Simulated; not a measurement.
Tuning the range parameter of LC-ωPBE so that −HOMO meets the ionisation energy; basis def2-SVP. System: HfCp2(CN)2 (C₁₂H₁₀HfN₂). Total charge 0; singlet. Geometry: PBE-D4/def2-SVP. The ionised state is a doublet.

Geometry of the singlet:

```xyz
25

Hf   -0.399    0.092    0.009
C     1.620    0.283   -1.467
C     0.969    1.549   -1.520
C    -0.290    1.371   -2.174
C    -0.418   -0.004   -2.520
C     0.756   -0.684   -2.068
H     2.615    0.086   -1.049
H     1.357    2.497   -1.125
H    -1.032    2.158   -2.357
H    -1.272   -0.467   -3.027
H     0.963   -1.755   -2.186
C     1.155   -1.372    1.297
C    -0.151   -1.786    1.687
C    -0.764   -0.706    2.390
C     0.172    0.368    2.461
C     1.354   -0.034    1.772
H     1.889   -1.981    0.755
H    -0.616   -2.754    1.468
H    -1.786   -0.698    2.790
H     0.001    1.338    2.941
H     2.268    0.564    1.661
C    -1.345    2.040    0.567
N    -1.855    3.066    0.849
C    -2.134   -1.237   -0.462
N    -3.059   -1.933   -0.691
```

In the def2 sets Hf takes a core potential; there is no spin–orbit coupling.

```json
{"ω (1/bohr)": "0.15", "HOMO (eV)": "-8.75", "LUMO (eV)": "-1.69", "vertical IE (eV)": "9.21", "HOMO + IE (eV)": "0.46"}
{"ω (1/bohr)": "0.2", "HOMO (eV)": "-9.22", "LUMO (eV)": "-1.33", "vertical IE (eV)": "9.40", "HOMO + IE (eV)": "0.19"}
{"ω (1/bohr)": "0.3", "HOMO (eV)": "-9.90", "LUMO (eV)": "-0.89", "vertical IE (eV)": "9.72", "HOMO + IE (eV)": "-0.17"}
```

(1) Estimate the row for 0.1 bohr⁻¹.

(2) Where does the tuning condition hold?

## Answers

(1) 
| ω (1/bohr) | HOMO (eV) | LUMO (eV) | vertical IE (eV) | HOMO + IE (eV) |
| --- | --- | --- | --- | --- |
| 0.1 | -8.18 | -2.17 | 9.03 | 0.85 |

(2) Near ω = 0.25 bohr⁻¹, by linear interpolation.

Cost: 8 timed runs behind this (inputs of 25 atoms) took 2.8 to 9 s of wall time each (median 5.3 s), on one NVIDIA H100 GPU, with 2 threads of AMD EPYC 7R13. Launch command: `dft run in.yaml --threads 2 --pin off --events-out ev --progress --plain --max-ram 22528MiB --backend cuda --devices 0, --max-vram 18GiB`. The hosts and some GPUs were shared, and the program was a development build.
